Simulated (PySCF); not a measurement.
Hf(C5H4F)Cl3, C5H4Cl3FHf (singlet state).
Z-matrix (Å and degrees, PBE0-D3(BJ)/def2-SVP geometry), rows numbered from 1:
```
Hf
C   1  2.5428
F   2  1.3195  1  119.07
C   2  1.4101  1   72.55  3   120.90
C   4  1.4210  1   71.82  2  -113.42
C   5  1.4149  1   73.59  4  -114.83
C   2  1.4114  1   72.67  4   118.31
H   4  1.0880  1  119.41  2   123.27
H   5  1.0898  1  116.72  4   122.74
H   6  1.0891  1  116.90  5   122.28
H   7  1.0882  1  119.36  2  -122.97
Cl  1  2.3536  2   99.77  4    62.05
Cl  1  2.3509  2  142.10  4   -70.01
Cl  1  2.3511  2   94.23  4   168.62
```

Method: PySCF 2.14.0, PBE0-D3(BJ)/def2-SVP geometry optimisation, gas phase, def2 core potentials past Kr.

Masses are those of the commonest isotopes; rigid-rotor values at the optimised geometry. The values belong to one conformer.

(1) What are A, B and C (cm⁻¹)?

(2) Classify the top.

(3) Is it planar, by Δ = Ic − Ia − Ib?

(4) Give the other two planar moments, Paa and Pbb, and the rms extents of the mass along the axes.

(5) Give the coordinates in the principal-axis frame, origin at the centre of mass.

(6) Where do the levels up to J = 2 lie, in K?

(7) Predict some low-J microwave lines.

Results:

(1) Ia = 641.33, Ib = 849.07, Ic = 884.54 u·Å²; 505379 MHz·u·Å²/I gives 788.0, 595.2 and 571.3 MHz, that is A = 0.02629, B = 0.01985, C = 0.01906 cm⁻¹.

(2) An asymmetric top: κ = (2 × 595.2 − 788.0 − 571.3)/(788.0 − 571.3) = -0.78.

(3) Not planar: Δ = Ic − Ia − Ib = -605.86 u·Å². For a rigid frame Δ = −2 Σ m c², so Σ m c² = 302.93 u·Å² lies off the ab plane: 13.27 from hydrogen and 289.66 from heavier atoms. The atom farthest from that plane is 2.20 Å away.

(4) Paa = Σ m a² = (Ib + Ic − Ia)/2 = 546.14 and Pbb = Σ m b² = (Ia + Ic − Ib)/2 = 338.40 u·Å². With the mass M = 367.88 u, the rms extents √(P/M) along a, b and c are 1.22, 0.96, 0.91 Å.

(5) The sense of each axis is arbitrary; atoms in the order of the calculation.
```json
{"atom": "Hf1", "mass (u)": "179.947", "a (Å)": "-0.267", "b (Å)": "-0.030", "c (Å)": "-0.002"}
{"atom": "C2", "mass (u)": "12.000", "a (Å)": "2.254", "b (Å)": "0.307", "c (Å)": "-0.008"}
{"atom": "F3", "mass (u)": "18.998", "a (Å)": "3.042", "b (Å)": "-0.751", "c (Å)": "0.033"}
{"atom": "C4", "mass (u)": "12.000", "a (Å)": "1.746", "b (Å)": "0.893", "c (Å)": "-1.186"}
{"atom": "C5", "mass (u)": "12.000", "a (Å)": "0.933", "b (Å)": "1.984", "c (Å)": "-0.777"}
{"atom": "C6", "mass (u)": "12.000", "a (Å)": "0.935", "b (Å)": "2.037", "c (Å)": "0.637"}
{"atom": "C7", "mass (u)": "12.000", "a (Å)": "1.743", "b (Å)": "0.977", "c (Å)": "1.124"}
{"atom": "H8", "mass (u)": "1.008", "a (Å)": "1.960", "b (Å)": "0.573", "c (Å)": "-2.204"}
{"atom": "H9", "mass (u)": "1.008", "a (Å)": "0.388", "b (Å)": "2.654", "c (Å)": "-1.441"}
{"atom": "H10", "mass (u)": "1.008", "a (Å)": "0.390", "b (Å)": "2.754", "c (Å)": "1.251"}
{"atom": "H11", "mass (u)": "1.008", "a (Å)": "1.954", "b (Å)": "0.726", "c (Å)": "2.162"}
{"atom": "Cl12", "mass (u)": "34.969", "a (Å)": "-0.498", "b (Å)": "-1.344", "c (Å)": "-1.941"}
{"atom": "Cl13", "mass (u)": "34.969", "a (Å)": "-2.294", "b (Å)": "1.139", "c (Å)": "0.223"}
{"atom": "Cl14", "mass (u)": "34.969", "a (Å)": "-0.234", "b (Å)": "-1.552", "c (Å)": "1.790"}
```

(6) Above 0(0,0), as E/k:
J = 1: 1(0,1) 0.056, 1(1,1) 0.065, 1(1,0) 0.066
J = 2: 2(0,2) 0.168, 2(1,2) 0.176, 2(1,1) 0.180, 2(2,1) 0.207, 2(2,0) 0.207

(7) The dipole components are |μa| = 2.42 D, |μb| = 3.25 D, |μc| = 0.13 D. Intensities carry the squares of the components, which stand as 0.55 : 1.00 : 0.00 (a : b : c). Some lines, for components of 0.1 D or more:

```
type  branch         J(Ka,Kc)   MHz  lower level (cm⁻¹)
   c       Q  2(2,1) ← 2(1,1)   578               0.125
   b       Q  2(2,0) ← 2(1,1)   580               0.125
   b       Q  2(2,1) ← 2(1,2)   650               0.122
   a       R  1(0,1) ← 0(0,0)  1167               0.000
   b       R  1(1,1) ← 0(0,0)  1359               0.000
   c       R  1(1,0) ← 0(0,0)  1383               0.000
   b       R  2(0,2) ← 1(1,1)  2138               0.045
   a       R  2(1,2) ← 1(1,1)  2309               0.045
   a       R  2(0,2) ← 1(0,1)  2331               0.039
   a       R  2(1,1) ← 1(1,0)  2357               0.046
   b       R  2(1,2) ← 1(0,1)  2502               0.039
   c       R  2(1,1) ← 1(0,1)  2574               0.039
   b       R  2(2,1) ← 1(1,0)  2935               0.046
   c       R  2(2,0) ← 1(1,0)  2937               0.046
   c       R  2(2,1) ← 1(1,1)  2959               0.045
   b       R  2(2,0) ← 1(1,1)  2961               0.045
```

PBE0-D3(BJ)/def2-SVP frequencies: not computed here. No vibrational averaging or centrifugal distortion is included, and the geometry carries the error of its method. Quadrupole hyperfine structure (35Cl) is left out.

On an Arm Neoverse V2 with one thread, no GPU, shared host, this took 6.1 min and 0.89 GiB of memory at its peak. That covers the optimisation of the geometry.
